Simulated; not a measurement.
`N=C(O)Cl` and `N=C(O)[SiH2][SiH3]` differ in one atom or group.

PBE0-D4/def2-TZVP geometries, multiplicity 1. Each molecule was computed in one conformer, which needn't be the lowest.

| property | `N=C(O)Cl` |
| --- | --- |
| LUMO energy (B3LYP/def2-TZVPP) / eV | -0.13 |
| LUMO energy (PBE/def2-TZVPP) / eV | -0.95 |
| size of the dipole moment (B3LYP/def2-TZVPP) / D | 0.43 |
| HOMO–LUMO gap (PBE/def2-TZVPP) / eV | 6.08 |
| HOMO energy (PBE0/def2-TZVPP) / eV | -8.48 |
| LUMO energy (ωB97M-V/def2-TZVPP) / eV | 2.29 |

Problem. Give the same properties after the change, and the shifts. (Best estimate.)

Solution. The program gave:
| property | `N=C(O)[SiH2][SiH3]` | shift |
| --- | --- | --- |
| LUMO energy (B3LYP/def2-TZVPP) / eV | -0.74 | -0.61 |
| LUMO energy (PBE/def2-TZVPP) / eV | -1.49 | -0.54 |
| size of the dipole moment (B3LYP/def2-TZVPP) / D | 0.98 | 0.55 |
| HOMO–LUMO gap (PBE/def2-TZVPP) / eV | 4.85 | -1.23 |
| HOMO energy (PBE0/def2-TZVPP) / eV | -7.71 | 0.77 |
| LUMO energy (ωB97M-V/def2-TZVPP) / eV | 1.49 | -0.80 |

With PBE0 the HOMO rises by 0.77 eV and the LUMO falls by 0.67 eV, so the gap narrows by about 1.44 eV. PBE moves the HOMO by 0.68 eV and ωB97M-V by 0.81 eV. Dipoles are sizes alone; their direction can turn.

B3LYP here is the variant with VWN-RPA as its local correlation; programs differ in this.

Positive LUMOs are unbound, so they and the gaps depend on the basis.

Wall times of runs on species here (6 to 12 atoms): PBE0-D4/def2-TZVPP single point (2 runs), 2 to 3.4 s each on 2 to 4 threads; B97M-V/def2-TZVPP single point, 6 s on 2 threads; PBE0-D4/def2-TZVP relaxation (2 runs), 20 to 50 s each on 2 to 4 threads; PBE0-D4/def2-TZVP vibrational analysis, 58 s on 2 threads. They ran on Arm Neoverse V1 or Arm Neoverse V2. The hosts were shared, so the times are rough. The program was a development build.
